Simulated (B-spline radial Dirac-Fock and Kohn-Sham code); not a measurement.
Auger decay of the M5 hole in Rn

System: neutral radon, configuration [Xe] 4f14 5d10 6s2 6p6.

Input file task.json (cfg lists n, l and occupation; rrms is the nuclear radius in fm):

```json
{"items": [{
  "Z": 86,
  "q": 0,
  "cfg": [[1, 0, 2], [2, 0, 2], [2, 1, 6], [3, 0, 2], [3, 1, 6], [3, 2, 10], [4, 0, 2], [4, 1, 6], [4, 2, 10], [4, 3, 14], [5, 0, 2], [5, 1, 6], [5, 2, 10], [6, 0, 2], [6, 1, 6]],
  "A": 222,
  "rrms": 5.6915,
  "do": ["binding", "quiet", "decay"],
  "holes": ["K", "L1", "L2", "L3", "M1", "M2", "M3", "M4", "M5", "N1", "N2", "N3", "N4", "N5", "N6", "N7"]
}]}
```

Launch: `python xray_run.py task.json out`

The computed values come from a B-spline atomic structure program: one-electron (LDA, Dirac) transition rates at Dirac-Fock energies. Kinetic energies are configuration averages from the vacuum level; the two-hole energies are estimated from single-hole states.

| transition | kinetic energy (eV) | width (meV) | share (%) |
| --- | --- | --- | --- |
| M5-N1N5 | 1213.7 | 103 | 3.5 |
| M5-N2N5 | 1356.1 | 106 | 3.6 |
| M5-N3N5 | 1517.6 | 157 | 5.3 |
| M5-N4N5 | 1746.9 | 223 | 7.5 |
| M5-N5N5 | 1777.0 | 247 | 8.3 |
| M5-N4N7 | 2059.3 | 127 | 4.3 |
| M5-N5N6 | 2082.2 | 198 | 6.7 |
| M5-N5N7 | 2091.2 | 320 | 10.8 |
| M5-N6N7 | 2394.2 | 534 | 18.0 |
| M5-N7N7 | 2401.9 | 365 | 12.3 |

The listed channels hold 80 % of the non-radiative rate. Summed by principal shells, of 2.96 eV in all: MNN 87.0 %, MNO 11.9 %, MOO 0.6 %, MNP 0.5 %.
